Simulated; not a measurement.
Polarisability of the mendelevium ion Md+, [Rn] 5f13 7s1, at imaginary frequency. Calculated with a radial shooting solver on a logarithmic mesh with Libxc functionals: scalar-relativistic Kohn-Sham, LDA (Slater exchange, VWN5 correlation), spin-polarised, spherical densities, finite nucleus; open shells are filled with parallel spins first (spin-orbit coupling, left out, can overturn this in heavy ions); Fermi nuclear charge, rms radius 5.89 fm (estimated from 0.836 A^(1/3) + 0.57 fm). Response by self-consistent Sternheimer equations with the Hartree and adiabatic LDA kernel, the relativistic mass of each level held fixed and spin-orbit coupling left out.

w (hartree),alpha1(iw) (bohr^3)
0.00266,43.29
0.0143,43.08
0.0360,41.94
0.0697,38.70
0.118,32.67
0.186,24.99
0.280,17.88
0.413,12.57
0.605,8.935
0.892,6.355
1.35,4.330
2.12,2.672
3.59,1.396
6.94,0.5451
17.5,0.1221

Static values: alpha1 = 43.30 bohr^3 (6.416 angstrom^3; uncoupled 69.86). C6 = 363.0, triple-dipole C9 = 10260 atomic units. One-pole (London) frequency 4 C6 / (3 alpha1^2) = 0.258 hartree, against 0.378 for minus the highest occupied eigenvalue.

Timing: the calculation behind this took 2.3 s of wall time on one thread (processor not recorded).
